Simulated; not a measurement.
PBE against CCSD(T) for SrF. Each level is taken at its own relaxed geometries (where no basis is named, def2-TZVP with def2 ECPs; correlated levels with the program's default frozen cores; DFT functionals carry a dispersion term only where D3 is named).

The structure compared is the lowest at CCSD(T) among those that both levels reach and that pass the checks made (modes over 15 cm⁻¹, clear bonding, no singlet with degenerate open orbitals and, where defined, T1 under 0.022 for singlets or 0.03 for open shells and <S²> within 0.1 of the pure value). Its geometry at PBE:

```xyz
2

Sr    -0.5005    -0.4931    -0.7725
F      0.5005     0.4931     0.7725
```
Charge 0, spin multiplicity 2.

| quantity | PBE | r2SCAN | B3LYP (VWN5) | PBE0 | CCSD(T) |
|---|---|---|---|---|---|
| mean F–Sr bond of the doublet (Å) | 2.089 | 2.085 | 2.099 | 2.082 | … |
| highest mode of the doublet (cm⁻¹) | 491 | 501 | 490 | 500 | … |

Question: Estimate the withheld CCSD(T) values from the levels shown.

Answer: 
- mean F–Sr bond of the doublet (Å), CCSD(T): 2.119
- highest mode of the doublet (cm⁻¹), CCSD(T): 477

PBE − CCSD(T): mean F–Sr bond of the doublet (Å) -0.031; highest mode of the doublet (cm⁻¹) +14.

Open shells are unrestricted. CCSD(T) started from a stationary point reached with PBE0/def2-TZVP with def2 ECPs. Multiplicity 4 is left out (unconverged or unlike at the two levels, or too high above the lowest end found). The multiplicity alone is fixed; the levels may sit in different spatial states. 

CCSD(T) is a level with limits of its own, so these are differences from it and not errors. Differences are taken before rounding.
Like structures have the same bonds, angles within 12° and torsions within 30°; open shells and d-metal species must also agree within 0.045 Å and 12 % in the top mode, and such a diatomic may not be both longer by over 0.015 Å and stiffer by over 3 % at one level, to screen out the grossest mismatches of electronic state.
Spin–orbit coupling is left out, which matters for heavy atoms.
CCSD(T): Frozen orbitals beyond the core potentials: 1.
Bonds are judged by distance (1.2 times the sum of covalent radii, 1.32 for bridging hydrogen, 1.5 where pieces are held stiffly; atoms across a flat four-ring of two O, N, S or halogen bridges, and doubly bridged s-block atoms, are not joined).
